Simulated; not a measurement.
Values are calculated unless marked as measured or tabulated.
Ag3+, configuration [Kr] 4d8. Code: a radial shooting solver on a logarithmic mesh with Libxc functionals. Model: scalar-relativistic Kohn-Sham, BLYP, spin-polarised, spherical densities, finite nucleus; open shells are filled with parallel spins first (spin-orbit coupling, left out, can overturn this in heavy ions); Fermi nuclear charge, rms radius 4.5454 fm.

Normalised radial functions P(r) = r R(r), r in bohr:

```
   r/bohr * 4d down, o 5s down (the largest magnitude, 0.958, reaches the edge; | marks zero, & curves that meet)
 0.001231                             *o
 0.001628                             *o
 0.002155                             *o
 0.002851                             *o
 0.003772                             *o
 0.004991                             * o
 0.006604                             * o
 0.008808                             * o
  0.01165                             *  o
  0.01542                             *  o
   0.0204                             *  o
  0.02699                             * o
  0.03572                             |&
  0.04726                            o|*
  0.06303                          o  |  *
   0.0834                        o    |    *
   0.1103                         o   |       *
    0.146                            o|          *
   0.1932                             |   o        *
   0.2556                             |      o     *
   0.3382                             |    o  *
   0.4511                           & |
   0.5968               *    o        |
   0.7897     *             o         |
    1.045  *                        o |
    1.382      *                      |          o
    1.829             *               |                   o
     2.42                     *       |                   o
    3.228                          *  |            o
    4.271                            *|    o
    5.651                             *o
    7.477                             &
```

4d down: eigenvalue -42.767 eV, 1 radial node at r = 0.430 bohr, <r> = 1.26 bohr, 90 % of the charge inside 1.96 bohr. 5s down (empty): eigenvalue -31.365 eV, 4 radial nodes at r = 0.0390, 0.156, 0.424, 1.08 bohr, <r> = 2.36 bohr, 90 % of the charge inside 3.38 bohr.

Cost: the calculation behind this took 0.29 s of wall time on one thread (processor not recorded).
